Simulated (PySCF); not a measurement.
## Computed vibrations of Yb(HCOO)3

Yb(HCOO)3 (singlet in the valence; each metal's 4f electrons, 13 of them, lie in its core potential, out of spins and levels). PySCF 2.14.0, RKS PBE, Yb lcecp-1-SVP with ECP59, O def2-SVP, C def2-SVP, H def2-SVP; non-relativistic Hamiltonian with scalar-relativistic core potentials where named; density fitting; no spin-orbit coupling. Central differences of gradients.

```xyz
13

Yb    0.0000    0.0000    0.0000
O     2.0026    0.2464    1.0841
O     2.0026   -0.2464   -1.0841
C     2.6289    0.0000    0.0000
H     3.7481    0.0000    0.0000
O    -1.2147    1.6111    1.0841
O    -0.7879    1.8575   -1.0841
C    -1.3145    2.2767    0.0000
H    -1.8741    3.2460    0.0000
O    -0.7879   -1.8575    1.0841
O    -1.2147   -1.6111   -1.0841
C    -1.3145   -2.2767    0.0000
H    -1.8741   -3.2460    0.0000
```

Run from Python with OMP_NUM_THREADS=4. Where DIIS fails, smearing, a level shift and second-order steps follow.
It took 4.1 min on 4 threads of Arm Neoverse V1 (shared host).

(1) What are the harmonic wavenumbers and infrared intensities?

(2) Is this a minimum?

An lcecp potential fixes the number of 4f electrons, so in runs with it no electron can move into or out of that shell.

## Answers

(1) Modes are labelled in D3; negative numbers are unstable modes, those under 60 cm⁻¹ near the noise; a finer grid moves soft modes by up to 10 cm⁻¹.
```json
{"cm⁻¹": "65", "km/mol": "3.4", "symmetry": "a2"}
{"cm⁻¹": "66", "km/mol": "0.1", "symmetry": "e"}
{"cm⁻¹": "66", "km/mol": "0.1", "symmetry": "e"}
{"cm⁻¹": "66", "km/mol": "0.0", "symmetry": "a1"}
{"cm⁻¹": "80", "km/mol": "0.1", "symmetry": "e"}
{"cm⁻¹": "80", "km/mol": "0.1", "symmetry": "e"}
{"cm⁻¹": "230", "km/mol": "3.4", "symmetry": "a2"}
{"cm⁻¹": "263", "km/mol": "8.5", "symmetry": "e"}
{"cm⁻¹": "263", "km/mol": "8.5", "symmetry": "e"}
{"cm⁻¹": "265", "km/mol": "7.4", "symmetry": "a2"}
{"cm⁻¹": "282", "km/mol": "4.1", "symmetry": "e"}
{"cm⁻¹": "282", "km/mol": "4.1", "symmetry": "e"}
{"cm⁻¹": "296", "km/mol": "0.0", "symmetry": "a1"}
{"cm⁻¹": "322", "km/mol": "110.6", "symmetry": "e"}
{"cm⁻¹": "322", "km/mol": "110.6", "symmetry": "e"}
{"cm⁻¹": "797", "km/mol": "98.8", "symmetry": "e"}
{"cm⁻¹": "797", "km/mol": "98.8", "symmetry": "e"}
{"cm⁻¹": "811", "km/mol": "0.0", "symmetry": "a1"}
{"cm⁻¹": "1026", "km/mol": "0.1", "symmetry": "a2"}
{"cm⁻¹": "1026", "km/mol": "0.2", "symmetry": "e"}
{"cm⁻¹": "1026", "km/mol": "0.2", "symmetry": "e"}
{"cm⁻¹": "1294", "km/mol": "3.7", "symmetry": "e"}
{"cm⁻¹": "1294", "km/mol": "3.7", "symmetry": "e"}
{"cm⁻¹": "1295", "km/mol": "127.1", "symmetry": "a2"}
{"cm⁻¹": "1364", "km/mol": "208.7", "symmetry": "e"}
{"cm⁻¹": "1364", "km/mol": "208.7", "symmetry": "e"}
{"cm⁻¹": "1370", "km/mol": "0.0", "symmetry": "a1"}
{"cm⁻¹": "1564", "km/mol": "21.8", "symmetry": "e"}
{"cm⁻¹": "1564", "km/mol": "21.8", "symmetry": "e"}
{"cm⁻¹": "1585", "km/mol": "798.7", "symmetry": "a2"}
{"cm⁻¹": "2971", "km/mol": "113.0", "symmetry": "e"}
{"cm⁻¹": "2971", "km/mol": "113.0", "symmetry": "e"}
{"cm⁻¹": "2973", "km/mol": "0.0", "symmetry": "a1"}
```

(2) Yes. Ideal gas at 298.15 K and 1 bar: S = 464.3 J/(mol K), Cp = 163.6 J/(mol K), H − H(0 K) = 34.0 kJ/mol (rigid rotor, harmonic modes, spin degeneracy alone, that of the 4f electrons in the core included).
